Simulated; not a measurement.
A set of 12 reactions (ligand exchange), with CCSD(T)/CBS values in kJ/mol:

```csv
reaction,ΔE
`Cl[SiH2][SiH2][GeH3]` + CH₃OH → `CO[SiH2][GeH3]` + `[SiH3]Cl`,-73.6
`N=[C](F)[AlH2]` + `O[SiH2]O` → `O[SiH2][O][AlH2]` + `N=CF`,-161.1
`BC[SiH2]Cl` + `C=CN[SiH3]` → `C=CN([SiH3])[SiH2]Cl` + `BC`,-38.1
`C[SiH](F)F` + `CN[SiH2]O` → `CN([SiH2]O)[SiH](F)F` + CH₄,-79.3
`C=CSBO` + `[NH2][GaH2]` → `OB[NH][GaH2]` + `C=CS`,-30.2
`[CH3][V](=[NH])([F])[F]` + NH₃ → `[NH]=[V]([NH2])([F])[F]` + CH₄,-88.1
`C[B](N)[GaH2]` + CH₃SH → `C[S][GaH2]` + `CBN`,-122.9
`CC#C[SiH3]` + `C[SiH2]O` → `C[SiH2]O[SiH3]` + `C#CC`,-67.0
`[CH3][Al]([SiH3])[O][SiH3]` + `OB(O)O` → `OB(O)O[SiH3]` + `[CH3][AlH][O][SiH3]`,-81.0
`[Cl][Al]([Cl])[Cl]` + HI → `[Cl][Al]([Cl])[I]` + HCl,5.9
`Cl[CH2][AlH][SeH]` + `N[SiH3]` → `[SiH3][NH][AlH][SeH]` + `CCl`,-110.4
`B[O][GeH2][F]` + `C[SiH](S)Cl` → `BS[SiH](C)Cl` + `[OH][GeH2][F]`,44.9
```

Calculated with an electronic-structure code (gas phase, PBE0-D4/def2-TZVP geometries, no zero-point term in ΔE). CCSD(T)/CBS is the MP2 limit (def2-TZVPP, def2-QZVPP) plus CCSD(T) − MP2 in def2-TZVPP, frozen cores. This one scheme is used for every species. DFT in def2-TZVPP. B3LYP here is the variant with VWN-RPA as its local correlation; programs differ in this. def2 core potentials past Kr. For Ga, Ge, I, Se, V outer-core shells are correlated without core-valence functions, which leaves a few kJ/mol of doubt a bond. Scalar relativity is left out up to krypton. Each species was taken in one conformer, which may not be the lowest. Close contacts that the SMILES don't draw, and that count in the energies: Ga···O 2.21 Å in `OB[NH][GaH2]`.

**Question.** Give the mean, mean absolute and largest difference (level minus CCSD(T)/CBS, kJ/mol) for: PBE-D4, r2SCAN-D4, ωB97X-V, ωB97M-V, B2PLYP, PBE, r2SCAN, PBE0, B3LYP, MP2/def2-TZVPP, CCSD(T)/def2-TZVPP, SCS-MP2/def2-QZVPP, HF/CBS(def2), MP2/CBS(def2). (Best estimate.)

**Answer.** Computed: 
```tsv
level	mean	mean absolute	largest
PBE-D4	8.5	11.6	26.8
r2SCAN-D4	1.0	4.3	-10.8
ωB97X-V	1.3	2.1	5.9
ωB97M-V	0.5	3.0	5.7
B2PLYP	-1.1	5.2	-16.4
PBE	10.0	12.8	26.6
r2SCAN	1.4	4.6	-10.9
PBE0	6.8	7.8	18.5
B3LYP	2.8	5.5	14.4
MP2/def2-TZVPP	-5.5	5.8	-27.8
CCSD(T)/def2-TZVPP	-0.4	2.3	-5.6
SCS-MP2/def2-QZVPP	-5.1	5.8	-17.1
HF/CBS(def2)	-5.8	15.2	-28.8
MP2/CBS(def2)	-5.1	5.7	-25.2
```

The largest T1 diagnostic in the set is 0.030, for `[CH3][V](=[NH])([F])[F]` (customary mark 0.02).

CCSD(T)/CBS is a level of theory with its own doubt, and the functionals carry their triple-zeta basis error, so these figures describe this set and don't rank the functionals.

Wall times of runs on species here (2 to 14 atoms): PBE-D4/def2-TZVPP single point (47 runs), 0.25 to 6 s each on 2 to 4 threads, plus one NVIDIA H100 GPU for 2 of the runs; wB97X-V/def2-TZVPP single point (47 runs), 0.6 to 15 s each on 2 to 4 threads, plus one NVIDIA H100 GPU for 2 of the runs; PBE0-D4/def2-TZVP relaxation (47 runs), 0.65 s to 3.7 min each on 2 to 4 threads, plus one NVIDIA H100 GPU for 3 of the runs; PBE0-D4/def2-TZVP vibrational analysis (39 runs), 1.5 s to 6.1 min each on 2 to 4 threads, plus one NVIDIA H100 GPU for one of the runs. They ran on various AMD EPYC, Arm Neoverse and Intel Xeon processors (where recorded). Some hosts and some GPUs were shared, so the times are rough. The program was a development build.
